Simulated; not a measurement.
Name a neutral molecule of Al, C, F, O and H with HOMO–LUMO gap (PBE/def2-TZVPP) between 5.45 and 5.75 eV and HOMO–LUMO gap (PBE0/def2-TZVPP) between 7.80 and 8.10 eV (PBE0-D4/def2-TZVP geometry).

`C[O][Al]([CH3])[F]` (5.71 eV, 8.07 eV); `C[O][AlH][F]` (5.75 eV, 8.04 eV); `CC(C)[O][AlH][F]` (5.63 eV, 7.87 eV); `CC(C)[O][Al]([CH3])[F]` (5.67 eV, 7.96 eV). Other molecules can fit too; these were computed, each in one conformer that needn't be the lowest.

Wall times of runs on species here: PBE0-D4/def2-TZVP vibrational analysis (3 runs), 1.7 to 2.5 min each. They ran on 2 to 4 threads of AMD EPYC 7R13 or Arm Neoverse V2 (where recorded), plus one NVIDIA H100 GPU for one of the runs. Some shared hosts and GPUs; development build.
